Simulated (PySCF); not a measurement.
Question: Write Cartesian coordinates for Ga(NHMe2)2H3, `[H][Ga]([H])([H])(<-[NH](C)C)<-[NH](C)C` as optimised with PBE0-D3(BJ)/def2-SVP.

Answer: 
```
atom  x, y, z in Å
Ga1   -0.1009   -0.1773   -0.0073
N2    -0.0686   -0.1927    2.3018
C3    -1.4168   -0.3062    2.8254
C4     0.6588    0.9549    2.8105
H5     0.4516   -1.0467    2.4967
H6    -1.8941   -1.2082    2.4180
H7    -2.0048    0.5618    2.4899
H8    -1.4498   -0.3438    3.9309
H9     0.7116    0.9784    3.9157
H10    1.6789    0.9548    2.4015
H11    0.1626    1.8752    2.4657
N12   -0.1261   -0.1641   -2.3161
C13    0.4932   -1.3697   -2.8342
C14    0.4674    1.0582   -2.8250
H15   -1.1244   -0.1739   -2.5193
H16   -0.0236   -2.2513   -2.4305
H17    1.5389   -1.4099   -2.4922
H18    0.4860   -1.4186   -3.9397
H19    0.4631    1.1134   -3.9303
H20   -0.0709    1.9256   -2.4183
H21    1.5104    1.1206   -2.4784
H22    1.4959   -0.1539   -0.0376
H23   -0.9205    1.1936    0.0230
H24   -0.8815   -1.5716   -0.0040
```

Any rigid rotation of these coordinates is as good. Atoms count from 1 in this order. Ga1 (gallium bonded to 2 N and 3 H) is trigonal bipyramidal (τ5 = (β − α)/60° = 1.00 from the two widest angles, 179.8° and 120.1° (0 for a square pyramid, 1 for a trigonal bipyramid)). All 4 C–N bonds measure 1.451 Å. N2 (nitrogen bonded to 2 C, Ga and H) is distorted tetrahedral (angles from 101.8° to 113.7°).

Bonds between heavy atoms (Å): Ga1–N2 2.309, Ga1–N12 2.309, N2–C3 1.451, N2–C4 1.451, N12–C13 1.451, N12–C14 1.451.

Level of theory: PBE0-D3(BJ)/def2-SVP geometry optimisation, gas phase in PySCF 2.14.0.

Point group: C2 (every atom within 0.08 Å of its image). Whether it is a minimum is left open (no frequencies).

The PBE0-D3(BJ)/def2-SVP geometry optimisation behind this (24 atoms in its input) took 2.3 min (wall time) on 2 threads of Intel Xeon Platinum 8488C, with a peak memory of 1.1 GiB. The host was shared with other jobs, which can slow a run.
